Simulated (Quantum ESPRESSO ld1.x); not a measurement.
Values are calculated unless marked as measured or tabulated.
Species: the uranium ion U65+. Configuration: [Ar] 3d9.

Level of theory: scalar-relativistic Kohn-Sham, LDA (Slater exchange, Perdew-Zunger correlation), spin-polarised, spherical densities, point nucleus; open shells are filled with parallel spins first (ld1.x of Quantum ESPRESSO 7.5).

Energy parts (eV):
total: -654349.5
kinetic: 786330.1
electron-nucleus: -1526196.0
Hartree: 93476.1
exchange-correlation: -7959.7

Orbitals (lengths in bohr, moments of r in powers of bohr; r(max) is where P^2 peaks):
1s up: occ. 1; eigenvalue (eV) -120357; r(max) 0.0081; <r^4> 1.953e-07
1s down: occ. 1; eigenvalue (eV) -120357; r(max) 0.0081; <r^4> 1.953e-07
2s up: occ. 1; eigenvalue (eV) -25930.3; r(max) 0.048; <r^4> 0.00002641
2s down: occ. 1; eigenvalue (eV) -25925.1; r(max) 0.048; <r^4> 0.00002640
2p up: occ. 3; eigenvalue (eV) -22262.1; r(max) 0.041; <r^4> 0.00002393
2p down: occ. 3; eigenvalue (eV) -22257.5; r(max) 0.041; <r^4> 0.00002392
3s up: occ. 1; eigenvalue (eV) -9437.98; r(max) 0.135; <r^4> 0.0008448
3s down: occ. 1; eigenvalue (eV) -9431.77; r(max) 0.135; <r^4> 0.0008456
3p up: occ. 3; eigenvalue (eV) -8403.86; r(max) 0.137; <r^4> 0.0009690
3p down: occ. 3; eigenvalue (eV) -8397.86; r(max) 0.137; <r^4> 0.0009702
3d up: occ. 5; eigenvalue (eV) -7569.56; r(max) 0.111; <r^4> 0.0007056
3d down: occ. 4; eigenvalue (eV) -7562.25; r(max) 0.112; <r^4> 0.0007070
4s up: occ. 0; eigenvalue (eV) -4764.25; r(max) 0.280; <r^4> 0.01087
4s down: occ. 0; eigenvalue (eV) -4761.99; r(max) 0.280; <r^4> 0.01089
4p up: occ. 0; eigenvalue (eV) -4366.27; r(max) 0.291; <r^4> 0.01295
4p down: occ. 0; eigenvalue (eV) -4364.15; r(max) 0.291; <r^4> 0.01297

The highest occupied level is 3d down at -7562.3 eV. For comparison, the ionisation energy in NIST's Atomic Spectra Database is 7550 eV (theoretical). In exact Kohn-Sham theory the highest level is minus the ionisation energy; the functional's error, spin-orbit coupling or QED terms that a run lacks, the filling of open shells and the uncertainty of a tabulated value can all part the two. Spin moment in Bohr magnetons: 1.

Beside tabulated values, note that scalar-relativistic runs lack spin-orbit coupling.

The run behind this needed 0.68 s (wall time) on one thread (processor not recorded).
